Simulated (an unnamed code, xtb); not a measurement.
**C2HBSi: which of two structures lies lower**

Structure X: a triplet given by its coordinates. Structure Y: `C1=C2[Si]B12`, a singlet. Both are isolated molecules in the gas phase, relaxed with PBE0-D3(BJ)/def2-SVP.

X (Å):

```xyz
5

C    -0.9328    0.6901   -2.3400
C    -1.0980   -0.6339   -2.3982
B    -1.4088    0.3329   -3.6503
Si   -1.3453   -2.4018   -2.5559
H    -1.7840    0.3444   -4.7799
```

Close contacts (Å): C1–C2 1.34, C1–B3 1.44, C2–B3 1.61, C2–Si4 1.79, B3–H5 1.19.

Y (Å):

```csv
atom,x (Å),y (Å),z (Å)
C,-0.3660,0.7439,-0.5157
C,0.3286,0.6531,0.6463
B,0.2800,-0.5694,-0.4745
Si,1.3256,-0.8476,1.1551
H,-0.9944,1.4952,-1.0009
```

**Question.** Estimate E(Y) − E(X) at the level CCSD(T)/def2-TZVPP.

**Answer.** Calculated at CCSD(T)/def2-TZVPP: E(Y) − E(X) = −77.5 kJ/mol, so structure Y lies lower.

The same difference at several levels:

```tsv
level	geometry	E(Y) − E(X) (kJ/mol)	departure from the last row (kJ/mol)	job, with rough time for the two
HF/STO-3G	GFN2-xTB	+112.4	+189.8	single point, 1.8 s
r2SCAN-D4/def2-SVP	GFN2-xTB	−43.1	+34.3	single point, 7.4 s
PBE0-D3(BJ)/def2-SVP	PBE0-D3(BJ)/def2-SVP	−56.1	+21.3	optimisation, 96 s
HF/def2-TZVPP	PBE0-D3(BJ)/def2-SVP	+6.8	+84.3	part of the CCSD(T) run
MP2/def2-TZVPP	PBE0-D3(BJ)/def2-SVP	−108.2	−30.7	part of the CCSD(T) run
CCSD(T)/def2-TZVPP	PBE0-D3(BJ)/def2-SVP	−77.5		single point, 3.2 min
```

HF/STO-3G, HF/def2-TZVPP put the two in the other order. The largest departure from CCSD(T)/def2-TZVPP is that of HF/STO-3G, 189.8 kJ/mol. The triplet state of X needn't be its ground state.

With harmonic frequencies from PBE0-D3(BJ)/def2-SVP (ideal gas, rigid rotor, one conformer each, 298.15 K, 1 atm): the zero-point term adds +6.2 kJ/mol; ΔH is −72.4 and ΔG −66.3 kJ/mol.

Open shells are spin-unrestricted. The correlated steps freeze 8 core orbitals. ΔG holds the spin degeneracy. Codes used: unnamed code, xtb 6.7.1; the last row on 1 thread of Intel(R) Xeon(R) Processor @ 2.50GHz (Skylake/Cascade Lake) on a shared host.

Wall times with 5 atoms in the input: unnamed code (10 runs), 0.36 s to 2.5 min each. They ran on one thread of Intel Xeon at 2.5 GHz (Skylake/Cascade Lake). Each time covers all that its run computed. The machines were shared with other jobs. The unnamed code was a development build.
